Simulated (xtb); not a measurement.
xtb input (GFN2-xTB):

```bash
xtb mol.xyz --gfn 2 --sp --chrg 1 --uhf 4
```
mol.xyz:
```
2

W     -0.00000000    -0.00000000    -0.19895069
F      0.00000000     0.00000000     1.63581682
```

Output:

```
           -------------------------------------------------
          |                Calculation Setup                |
           -------------------------------------------------

           -------------------------------------------------
          |                 G F N 2 - x T B                 |
           -------------------------------------------------

        Reference                      10.1021/acs.jctc.8b01176
      * Hamiltonian:
        H0-scaling (s, p, d)           1.850000    2.230000    2.230000
        zeta-weighting                 0.500000
      * Dispersion:
        s8                             2.700000
        a1                             0.520000
        a2                             5.000000
        s9                             5.000000
      * Repulsion:
        kExp                           1.500000    1.000000
        rExp                           1.000000
      * Coulomb:
        alpha                          2.000000
        third order                    shell-resolved
        anisotropic                    true
        a3                             3.000000
        a5                             4.000000
        cn-shift                       1.200000
        cn-exp                         4.000000
        max-rad                        5.000000

          ...................................................
          :                      SETUP                      :
          :.................................................:
          :  # basis functions                  14          :
          :  # atomic orbitals                  13          :
          :  # shells                            5          :
          :  # electrons                        12          :
          :  max. iterations                   250          :
          :  Hamiltonian                  GFN2-xTB          :
          :  restarted?                      false          :
          :  GBSA solvation                  false          :
          :  PC potential                    false          :
          :  electronic temp.          300.0000000     K    :
          :  accuracy                    1.0000000          :
          :  -> integral cutoff          0.2500000E+02      :
          :  -> integral neglect         0.1000000E-07      :
          :  -> SCF convergence          0.1000000E-05 Eh   :
          :  -> wf. convergence          0.1000000E-03 e    :
          :  Broyden damping             0.4000000          :
          :  net charge                          1          :
          :  unpaired electrons                  4          :
          ...................................................

 iter      E             dE          RMSdq      gap      omega  full diag
   1      8.9262036  0.892620E+01  0.586E+01    0.00       0.0  T
   2     -4.7899068 -0.137161E+02  0.665E+01    0.00       1.0  T
   3     -5.3413131 -0.551406E+00  0.234E+01    0.00       1.0  T
   4     -5.1503949  0.190918E+00  0.580E+01    0.44       1.0  T
   5     -5.7513096 -0.600915E+00  0.133E+01    0.00       1.0  T
   6     -5.9024462 -0.151137E+00  0.189E+01    0.00       1.0  T
   7     -5.9037572 -0.131102E-02  0.185E+01    0.00       1.0  T
   8      0.9642020  0.686796E+01  0.334E+01    0.00       1.0  T
   9     -1.2878463 -0.225205E+01  0.283E+01    0.00       1.0  T
  10     -6.0098763 -0.472203E+01  0.908E+00    0.00       1.0  T
  11     -6.2293924 -0.219516E+00  0.116E+01    0.00       1.0  T
  12     -6.0524979  0.176894E+00  0.265E+01    0.01       1.0  T
  13     -6.0708549 -0.183570E-01  0.261E+01    0.01       1.0  T
  14     -6.2205645 -0.149710E+00  0.210E+01    0.00       1.0  T
  15     -6.0213543  0.199210E+00  0.381E+01    0.00       1.0  T
  16     -6.2922177 -0.270863E+00  0.125E+01    0.00       1.0  T
  17     -6.1993861  0.928316E-01  0.257E+01    0.00       1.0  T
  18     -6.0243466  0.175039E+00  0.392E+01    0.00       1.0  T
  19     -6.1032951 -0.789484E-01  0.341E+01    0.00       1.0  T
  20     -6.1026990  0.596049E-03  0.341E+01    0.00       1.0  T
  21     -6.2019953 -0.992962E-01  0.261E+01    0.00       1.0  T
  22     -6.2202340 -0.182388E-01  0.243E+01    0.00       1.0  T
  23     -6.2340274 -0.137934E-01  0.230E+01    0.00       1.0  T
  24     -6.3284311 -0.944037E-01  0.651E+00    0.00       1.0  T
  25     -6.3350510 -0.661992E-02  0.553E+00    0.00       1.0  T
  26     -6.3361774 -0.112640E-02  0.520E+00    0.00       1.0  T
  27     -6.3370238 -0.846407E-03  0.475E+00    0.00       1.0  T
  28     -6.3385049 -0.148103E-02  0.375E+00    0.00       1.0  T
  29     -6.3401239 -0.161905E-02  0.266E+00    0.00       1.0  T
  30     -6.3411723 -0.104843E-02  0.183E+00    0.00       1.0  T
  31     -6.3416609 -0.488598E-03  0.110E+00    0.00       1.0  T
  32     -6.3417119 -0.509491E-04  0.553E-01    0.00       1.0  T
  33     -6.3417430 -0.311008E-04  0.393E-01    0.00       1.0  T
  34     -6.3419615 -0.218536E-03  0.304E-01    0.00       1.0  T
  35     -6.3422035 -0.242024E-03  0.179E-01    0.00       1.0  T
  36     -6.3422437 -0.401914E-04  0.141E-01    0.00       1.0  T
  37     -6.3422727 -0.290119E-04  0.122E-01    0.00       1.0  T
  38     -6.3423342 -0.615034E-04  0.686E-02    0.00       1.0  T
  39     -6.3423391 -0.481685E-05  0.437E-02    0.00       1.6  T
  40     -6.3423397 -0.678105E-06  0.169E-02    0.00       4.2  T
  41     -6.3423398 -0.958297E-07  0.440E-03    0.00      16.1  T
  42     -6.3423398 -0.409033E-08  0.731E-04    0.00      96.7  T
  43     -6.3423398 -0.168697E-09  0.773E-05    0.00     914.4  T

   *** convergence criteria satisfied after 43 iterations ***

         #    Occupation            Energy/Eh            Energy/eV
      -------------------------------------------------------------
         1        2.0000           -1.2815230             -34.8720
         2        2.0000           -0.9522123             -25.9110
         3        2.0000           -0.9341918             -25.4207
         4        2.0000           -0.9341918             -25.4207
         5        1.0000           -0.8730002             -23.7555
         6        1.0000           -0.7858799             -21.3849
         7        1.0000           -0.7858799             -21.3849
         8        0.5000           -0.7740518             -21.0630 (HOMO)
         9        0.5000           -0.7740518             -21.0630 (LUMO)
        10                         -0.7402299             -20.1427
        11                         -0.6338183             -17.2471
        12                         -0.6338182             -17.2471
        13                         -0.0901035              -2.4518
      -------------------------------------------------------------
                  HL-Gap            0.0000000 Eh            0.0000 eV
             Fermi-level           -0.8386672 Eh          -22.8213 eV

 SCC (total)                   0 d,  0 h,  0 min,  0.002 sec
 SCC setup                      ...        0 min,  0.000 sec (  2.175%)
 Dispersion                     ...        0 min,  0.000 sec (  0.962%)
 classical contributions        ...        0 min,  0.000 sec (  0.413%)
 integral evaluation            ...        0 min,  0.000 sec (  7.774%)
 iterations                     ...        0 min,  0.002 sec ( 80.193%)
 molecular gradient             ...        0 min,  0.000 sec (  6.439%)
 printout                       ...        0 min,  0.000 sec (  1.730%)

         :::::::::::::::::::::::::::::::::::::::::::::::::::::
         ::                     SUMMARY                     ::
         :::::::::::::::::::::::::::::::::::::::::::::::::::::
         :: total energy              -6.337872896156 Eh    ::
         :: gradient norm              0.036585975219 Eh/a0 ::
         :: HOMO-LUMO gap              0.000000205151 eV    ::
         ::.................................................::
         :: SCC energy                -6.342339836954 Eh    ::
         :: -> isotropic ES            0.224124063915 Eh    ::
         :: -> anisotropic ES         -0.000781989514 Eh    ::
         :: -> anisotropic XC         -0.000053249600 Eh    ::
         :: -> dispersion             -0.000361155662 Eh    ::
         :: repulsion energy           0.004466940798 Eh    ::
         :: add. restraining           0.000000000000 Eh    ::
         :: total charge               1.000000000000 e     ::
         :::::::::::::::::::::::::::::::::::::::::::::::::::::

           -------------------------------------------------
          |                Property Printout                |
           -------------------------------------------------

    * Orbital Energies and Occupations

         #    Occupation            Energy/Eh            Energy/eV
      -------------------------------------------------------------
         1        2.0000           -1.2815230             -34.8720
         2        2.0000           -0.9522123             -25.9110
         3        2.0000           -0.9341918             -25.4207
         4        2.0000           -0.9341918             -25.4207
         5        1.0000           -0.8730002             -23.7555
         6        1.0000           -0.7858799             -21.3849
         7        1.0000           -0.7858799             -21.3849
         8        0.5000           -0.7740518             -21.0630 (HOMO)
         9        0.5000           -0.7740518             -21.0630 (LUMO)
        10                         -0.7402299             -20.1427
        11                         -0.6338183             -17.2471
        12                         -0.6338182             -17.2471
        13                         -0.0901035              -2.4518
      -------------------------------------------------------------
                  HL-Gap            0.0000000 Eh            0.0000 eV
             Fermi-level           -0.8386672 Eh          -22.8213 eV

     #   Z          covCN         q      C6AA      α(0)
     1  74 W        0.759     0.713   657.490    64.463
     2   9 F        0.759     0.287     7.244     3.179

 Mol. C6AA /au·bohr⁶  :        780.315895
 Mol. C8AA /au·bohr⁸  :     112100.153742
 Mol. α(0) /au        :         67.641711

Wiberg/Mayer (AO) data.
largest (>0.10) Wiberg bond orders for each atom

 ---------------------------------------------------------------------------
     #   Z sym  total        # sym  WBO       # sym  WBO       # sym  WBO
 ---------------------------------------------------------------------------
     1  74 W    1.967 --     2 F    1.967
     2   9 F    1.967 --     1 W    1.967
 ---------------------------------------------------------------------------

Topologies differ in total number of bonds
Writing topology from bond orders to xtbtopo.mol

molecular dipole:
                 x           y           z       tot (Debye)
 q only:        0.000       0.000       0.620
   full:       -0.000      -0.000       0.143       0.365
molecular quadrupole (traceless):
                xx          xy          yy          xz          yz          zz
 q only:       -1.423       0.000      -1.423       0.000       0.000       2.846
  q+dip:       -1.509       0.000      -1.509       0.000      -0.000       3.019
   full:       -1.614      -0.000      -1.614       0.000      -0.000       3.228

           -------------------------------------------------
          | TOTAL ENERGY               -6.337872896156 Eh   |
          | GRADIENT NORM               0.036585975219 Eh/α |
          | HOMO-LUMO GAP               0.000000205151 eV   |
           -------------------------------------------------

------------------------------------------------------------------------
------------------------------------------------------------------------
 total:
Note: The following floating-point exceptions are signalling: IEEE_INVALID_FLAG IEEE_UNDERFLOW_FLAG IEEE_DENORMAL
normal termination of xtb
 SCF:
```
